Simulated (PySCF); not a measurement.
Results of a calculation; reference values are marked as such.
CH7GeOSi

The system: CH7GeOSi, a small molecule (built as: Ge site whose three back bonds go to SiH3, CH3, OH); neutral, doublet. The structure, one conformer, was relaxed in the gas phase by PBE0-D3(BJ)/def2-SVP. No frequency run checks that it is a minimum.

SMILES: [CH3][Ge]([OH])[SiH3]

```xyz
11

Ge    0.182    0.838    0.133
Si    1.430   -1.222    0.260
C    -1.283    0.783   -1.163
O    -0.680    1.111    1.689
H     2.226   -1.385   -0.996
H     0.565   -2.433    0.443
H     2.375   -1.141    1.417
H    -1.753    1.772   -1.251
H    -0.908    0.474   -2.149
H    -2.039    0.061   -0.816
H    -0.081    1.114    2.443
```
(Å; atoms numbered from 1)

EPR values by unrestricted B3LYP, IGLO-III on C O Si, def2-TZVP-core on Ge, pcH-1 on H (-core: s and p functions uncontracted, three tight s functions added).

(1) Predict g and the largest hyperfine couplings. Where does the spin sit?

(2) How do the isotropic couplings move with BHandHLYP?

## Answers

(1) g = 1.9971, 2.0019, 2.0201. The spin sits on Ge1 (73 %, bonded to 1 C + 1 O + 1 Si) by Mulliken populations.
```csv
atom,isotope,isotropic (MHz),"dipolar, principal values (MHz)"
Ge1,73Ge,-197.0,"-56.0, 27.4, 28.6"
Si2,29Si,-139.5,"-30.1, 13.3, 16.7"
H6,1H,69.0,"-3.0, 0.1, 2.9"
O4,17O,-12.3,"-37.5, 18.1, 19.4"
H10,1H,44.7,"-4.1, 0.7, 3.3"
C3,13C,30.6,"-5.6, -4.7, 10.4"
```

(2) Ge1 -197.0 to -214.9 MHz, Si2 -139.5 to -138.2 MHz, H6 69.0 to 67.8 MHz, O4 -12.3 to -17.4 MHz.

Hyperfine couplings lack scalar relativity, which matters from Cu on.

The 2 runs behind this took 4.2 min in all, one thread each of Arm Neoverse V1 on a shared host, launched as `OMP_NUM_THREADS=1 python cluster_run.py task.json out`.
